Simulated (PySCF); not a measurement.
# Telling isomers of C₇H₉ClO₂ apart by NMR

PySCF calculation with shieldings: GIAO PBE0/pcSseg-1 and geometry from GFN2-xTB; relativity neglected, isolated molecule, single conformer, averaged over atoms made equivalent by symmetry, fast rotation or ring inversion.

References, each an isolated molecule treated in the same way: 1H and 13C vs TMS. Where no couplings were computed, multiplicities follow the n + 1 count of equivalent neighbours, and m marks all less simple cases (inequivalent or close neighbours, rings, F or P nearby). Shifts are as computed. Against solution values, carbons near 30 ppm lie about +3 ppm off and those near 130 ppm about +5 ppm; carbons on Cl a further +6 ppm. Of 1211 compounds with measured shifts, 218 miss one by over three times the rms of a fit or turn the order of signals round; such compounds aren't used in these exercises. Carbons bonded to Cl come out too deshielded.

(1) Tabulate the signals of `C=C[C@@H]1C[C@@]1(OC)C(=O)Cl`, `C=C[C@@]1(OC)C[C@@H]1C(=O)Cl`, `C=C/C(C)=C(\OC)C(=O)Cl`, `C=C[C@@]1(C(=O)Cl)C[C@@H]1OC` and their relative energies.

(2) What is the quickest way to tell C=C/C(C)=C(\OC)C(=O)Cl from C=C[C@@]1(C(=O)Cl)C[C@@H]1OC?

(3) What is the quickest way to tell C=C[C@@H]1C[C@@]1(OC)C(=O)Cl from C=C/C(C)=C(\OC)C(=O)Cl?

(4) What is the quickest way to tell C=C[C@@H]1C[C@@]1(OC)C(=O)Cl from C=C[C@@]1(C(=O)Cl)C[C@@H]1OC?

## Answers

(1) 
```json
{"SMILES": "C=C[C@@H]1C[C@@]1(OC)C(=O)Cl", "carbon types": "2×C 2×CH 2×CH2 1×CH3", "δC": "187.8, 143.7, 125.2, 72.3, 58.9, 47.6, 26.6", "δH": "5.85 (m, 1H), 5.67 (m, 1H), 5.61 (m, 1H), 3.57 (s, 3H), 2.25 (m, 1H), 1.74 (m, 1H), 1.31 (m, 1H)", "E rel. (kcal/mol)": "6.9"}
{"SMILES": "C=C[C@@]1(OC)C[C@@H]1C(=O)Cl", "carbon types": "2×C 2×CH 2×CH2 1×CH3", "δC": "183.6, 144.4, 124.2, 75.8, 57.2, 41.3, 31.0", "δH": "5.89 (m, 1H), 5.81 (m, 1H), 5.27 (m, 1H), 3.48 (s, 3H), 2.65 (m, 1H), 1.93 (m, 1H), 1.37 (m, 1H)", "E rel. (kcal/mol)": "8.5"}
{"SMILES": "C=C/C(C)=C(\\OC)C(=O)Cl", "carbon types": "3×C 1×CH 1×CH2 2×CH3", "δC": "176.0, 151.1, 150.1, 142.2, 131.1, 61.4, 14.2", "δH": "7.68 (m, 1H), 6.05 (m, 1H), 6.02 (m, 1H), 3.75 (s, 3H), 2.35 (s, 3H)", "E rel. (kcal/mol)": "0.0"}
{"SMILES": "C=C[C@@]1(C(=O)Cl)C[C@@H]1OC", "carbon types": "2×C 2×CH 2×CH2 1×CH3", "δC": "186.0, 146.5, 113.5, 84.4, 61.1, 42.0, 33.7", "δH": "7.46 (m, 1H), 5.15 (m, 1H), 4.56 (m, 1H), 3.50 (s, 3H), 3.32 (m, 1H), 2.96 (m, 1H), 1.56 (m, 1H)", "E rel. (kcal/mol)": "9.6"}
```

Energies are electronic energies at PBE0/pcSseg-1 on these geometries, without zero-point or thermal terms, each for the one conformer computed, which needn't be the lowest.

(2) Both give the same number of carbon signals, but DEPT or the intensities differ. The first has an allylic methyl carbon (CH3) at 14.2 ppm, the second a three-membered-ring carbon (C) at 42.0 ppm. Their most deshielded carbons lie at 176.0 and 186.0 ppm.

(3) Both give the same number of carbon signals, but DEPT or the intensities differ. The first has a three-membered-ring carbon (C) at 72.3 ppm, the second an allylic methyl carbon (CH3) at 14.2 ppm. Their most deshielded carbons lie at 187.8 and 176.0 ppm. In the proton spectra the most deshielded non-exchanging signals are 5.85 (m, 1H) and 7.68 (m, 1H).

(4) Both give the same number of carbon signals, with the same numbers of each carbon type, so the positions decide. The first has a three-membered-ring carbon (CH) at 47.6 ppm, the second a three-membered-ring carbon (CH) at 84.4 ppm. Their most deshielded carbons lie at 187.8 and 186.0 ppm. In the proton spectra the most deshielded non-exchanging signals are 5.85 (m, 1H) and 7.46 (m, 1H).

Run times: 4 timed runs behind this (PBE0/pcSseg-1 NMR shielding; inputs of 19 atoms) took 51 s to 2.3 min of wall time each, on one thread of Arm Neoverse N1 (where recorded). Some hosts were shared with other jobs, which can slow a run.
